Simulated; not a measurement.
Task: Species: Cn. Configuration: [Rn] 5f14 6d10 7p2 (a chosen configuration; the ground configuration is not known). Calculated with a radial shooting solver on a logarithmic mesh with Libxc functionals: Dirac Kohn-Sham, LDA (Slater exchange, Perdew-Zunger correlation), spin-unpolarised, spherical densities, finite nucleus; open shells fill j = l - 1/2 first; Fermi nuclear charge, rms radius 6.07 fm (estimated from 0.836 A^(1/3) + 0.57 fm). Some entries of the table are withheld. Estimate them.

| orbital | occ. | eigenvalue (eV) | r(max) (bohr) | <r> (bohr) |
|---|---|---|---|---|
| 1s1/2 | 2 | -191201.9 | 0.005287 | 0.009833 |
| 2s1/2 | 2 | -38839.10 | 0.03466 | 0.04030 |
| 2p1/2 | 2 | -37889.51 | 0.02256 | 0.03123 |
| 2p3/2 | 4 | -27060.95 | 0.03459 | 0.04462 |
| 3s1/2 | 2 | -10397.14 | 0.09985 | 0.1068 |
| 3p1/2 | 2 | -9920.034 | 0.09067 | 0.09865 |
| 3p3/2 | 4 | -7303.843 | 0.1140 | 0.1225 |
| 3d3/2 | 4 | -6540.656 | 0.08609 | (1) |
| 3d5/2 | 6 | -6093.095 | 0.09179 | (2) |
| 4s1/2 | 2 | -2962.501 | 0.2212 | 0.2294 |
| 4p1/2 | 2 | -2726.906 | 0.2152 | 0.2246 |
| 4p3/2 | 4 | -1981.999 | 0.2579 | 0.2683 |
| 4d3/2 | 4 | -1611.437 | 0.2439 | 0.2596 |
| 4d5/2 | 6 | -1491.060 | 0.2548 | 0.2712 |
| 4f5/2 | 6 | -1004.325 | 0.2081 | 0.2504 |
| 4f7/2 | 8 | -968.9234 | 0.2127 | 0.2558 |
| 5s1/2 | 2 | -765.2360 | 0.4405 | (3) |
| 5p1/2 | 2 | -659.4314 | 0.4440 | 0.4606 |
| 5p3/2 | 4 | -445.4726 | 0.5245 | 0.5467 |
| 5d3/2 | 4 | -290.4831 | 0.5420 | 0.5783 |
| 5d5/2 | 6 | -260.2165 | 0.5648 | 0.6042 |
| 6s1/2 | 2 | -137.3981 | 0.8748 | 0.9304 |
| 6p1/2 | 2 | -99.3322 | (4) | (5) |
| 5f5/2 | 6 | -77.7830 | 0.6084 | 0.7032 |
| 5f7/2 | 8 | -71.4520 | 0.6210 | 0.7203 |
| 6p3/2 | 4 | -55.2263 | (6) | (7) |
| 6d3/2 | 4 | -12.6658 | 1.342 | 1.641 |
| 7s1/2 | 0 | -11.3068 | 2.053 | 2.406 |
| 6d5/2 | 6 | -9.3678 | 1.429 | 1.787 |
| 7p1/2 | 2 | -4.2848 | 2.475 | 3.109 |
| 7p3/2 | 0 | -1.5711 | 3.500 | 4.515 |

Result: 
(1) 3d3/2 <r> (bohr): 0.1044
(2) 3d5/2 <r> (bohr): 0.1109
(3) 5s1/2 <r> (bohr): 0.4537
(4) 6p1/2 r(max) (bohr): 0.9178
(5) 6p1/2 <r> (bohr): 0.9928
(6) 6p3/2 r(max) (bohr): 1.114
(7) 6p3/2 <r> (bohr): 1.230

Run time: the calculation behind this needed 0.28 s on one thread (processor not recorded).
